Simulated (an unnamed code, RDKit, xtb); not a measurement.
Molecule: ammonium with 4 NH3, N5H16, net charge 1, singlet state. It need not be the lowest isomer of its formula. SMILES: N.N.N.N.[NH4+]

Atoms: N1, H2, H3, H4, H5, N6, H7, H8, H9, N10, H11, H12, H13, N14, H15, H16, H17, N18, H19, H20, H21. Bonds: N1-H2, N1-H3, N1-H4, N1-H5, N6-H7, N6-H8, N6-H9, N10-H11, N10-H12, N10-H13, N14-H15, N14-H16, N14-H17, N18-H19, N18-H20, N18-H21.

Optimised bond lengths (Å) and angles (degrees) at several levels: GFN-FF with xtb; MMFF94 with RDKit; UFF with RDKit; GFN1-xTB with xtb; SVWN5/def2-TZVP with the unnamed code; PBE/def2-TZVP with the unnamed code; wB97X-V/def2-TZVP with the unnamed code. The MMFF94 and UFF runs include no interactions between the five fragments, so their values are those of free NH4+ and NH3, without the effect of the hydrogen bonds.

| coordinate | GFN-FF | MMFF94 | UFF | GFN1-xTB | SVWN5/def2-TZVP | PBE/def2-TZVP | wB97X-V/def2-TZVP |
|---|---|---|---|---|---|---|---|
| N1-H2 | 1.044 | 1.027 | 1.044 | 1.051 | 1.069 | 1.058 | 1.043 |
| N6-H7 | 0.997 | 1.019 | 1.044 | 1.010 | 1.025 | 1.024 | 1.016 |
| H2-N1-H3 | 109.5 | 109.5 | 109.5 | 109.5 | 109.5 | 109.5 | 109.5 |
| H7-N6-H8 | 105.7 | 106.0 | 106.7 | 107.8 | 106.6 | 105.9 | 106.3 |
